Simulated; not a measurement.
Species: the francium ion Fr20+. Configuration: [Kr] 4d10 4f14 5s2 5p5.

Calculated with a radial shooting solver on a logarithmic mesh with Libxc functionals: Dirac Kohn-Sham, PBE, spin-unpolarised, spherical densities, finite nucleus; open shells fill j = l - 1/2 first; Fermi nuclear charge, rms radius 5.6951 fm.

Energy parts (hartree):
total: -24174.7633
kinetic: 28806.4442
electron-nucleus: -60587.8531
Hartree: 8022.3974
exchange-correlation: -415.7517

Orbitals (lengths in bohr, moments of r in powers of bohr; r(max) is where P^2 peaks):
| orbital | occ. | eigenvalue (hartree) | <1/r> | r(max) | <r^4> |
|---|---|---|---|---|---|
| 1s1/2 | 2 | -3732.282 | 111.3 | 0.008954 | 2.628e-07 |
| 2s1/2 | 2 | -695.8752 | 27.82 | 0.05277 | 0.00003662 |
| 2p1/2 | 2 | -670.8705 | 27.79 | 0.03815 | 0.00002125 |
| 2p3/2 | 4 | -563.9469 | 21.37 | 0.04645 | 0.00003690 |
| 3s1/2 | 2 | -183.9309 | 10.18 | 0.1486 | 0.001307 |
| 3p1/2 | 2 | -172.4952 | 10.10 | 0.1379 | 0.001118 |
| 3p3/2 | 4 | -148.1965 | 8.406 | 0.1545 | 0.001674 |
| 3d3/2 | 4 | -129.5788 | 8.309 | 0.1193 | 0.001076 |
| 3d5/2 | 6 | -124.5076 | 7.949 | 0.1238 | 0.001210 |
| 4s1/2 | 2 | -56.59310 | 4.363 | 0.3316 | 0.02710 |
| 4p1/2 | 2 | -51.50424 | 4.257 | 0.3280 | 0.02791 |
| 4p3/2 | 4 | -45.30203 | 3.677 | 0.3607 | 0.04031 |
| 4d3/2 | 4 | -37.04443 | 3.496 | 0.3494 | 0.04334 |
| 4d5/2 | 6 | -35.88018 | 3.371 | 0.3590 | 0.04803 |
| 4f5/2 | 6 | -25.06862 | 3.095 | 0.3093 | 0.05371 |
| 4f7/2 | 8 | -24.77659 | 3.049 | 0.3135 | 0.05634 |
| 5s1/2 | 2 | -23.03945 | 2.007 | 0.6853 | 0.4277 |
| 5p1/2 | 2 | -21.02850 | 1.920 | 0.7043 | 0.4941 |
| 5p3/2 | 3 | -19.38889 | 1.730 | 0.7642 | 0.6637 |

The highest occupied level is 5p3/2 at -527.60 eV. The electron density at the nucleus is 4.087e+06 e/bohr^3. Summed over all electrons, <r^2> = 10.35 bohr^2, which gives a Langevin (diamagnetic) susceptibility term of -8.2 x 10^-6 cm^3/mol. The density falls to 0.001 e/bohr^3 at r = 1.71 bohr.

Timing: the calculation behind this took 0.15 s of wall time on one thread (processor not recorded).
